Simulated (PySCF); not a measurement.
A species of formula C3H6ClFSi has this rotational fingerprint, computed with PBE0-D3(BJ)/def2-SVP geometry optimisation, gas phase in PySCF:

- Rotational constants: A = 3579, B = 1572, C = 1181 MHz
- Dipole components: |μa| = 0.80 D, |μb| = 2.00 D, |μc| = 0.07 D
- Inertial defect: -34.80 u·Å²
- κ: -0.67

Task: Which structure is it? (One computed conformer of each.)
A. `F[Si]1(CCC1)Cl`
B. `[F:1][Si@@H:2]1[CH2:3][CH2:4][C@H:5]1[Cl:6]` with F1–Si2–C3–C4 -138°, Si2–C3–C4–C5 26°, C3–C4–C5–Cl6 -151°, F1–Si2–C5–C4 139°
C. `[CH2:1]=[C:2]([F:3])[SiH2:4][CH2:5][Cl:6]` with C1–C2–Si4–C5 122°, C2–Si4–C5–Cl6 178°

Result: B. It is F[Si@@H]1CC[C@H]1Cl, an asymmetric top, point group C1. The candidates at the same level (rigid rotor, commonest isotopes):

```csv
SMILES,A (MHz),B (MHz),C (MHz),μa (D),μb (D),μc (D),Δ (u·Å²),point group,rotor
C=C(F)[SiH2]CCl,6179,916.9,855.1,1.30,0.63,0.90,-41.91,C1,near-prolate asymmetric top
F[Si@@H]1CC[C@H]1Cl,3579,1572,1181,0.80,2.00,0.07,-34.80,C1,asymmetric top
F[Si]1(Cl)CCC1,3425,1743,1500,2.12,1.07,0.00,-100.68,Cs,asymmetric top
```

`F[Si]1(Cl)CCC1` has C 27 % too high; `C=C(F)[SiH2]CCl` has A 73 % too high. No structure here is proved a minimum.

Cost: 3 timed runs behind this (PBE0-D3(BJ)/def2-SVP geometry optimisation; inputs of 12 atoms) took 54 to 88 s of wall time each, on one thread of Arm Neoverse V1. The hosts were shared with other jobs, which can slow a run.
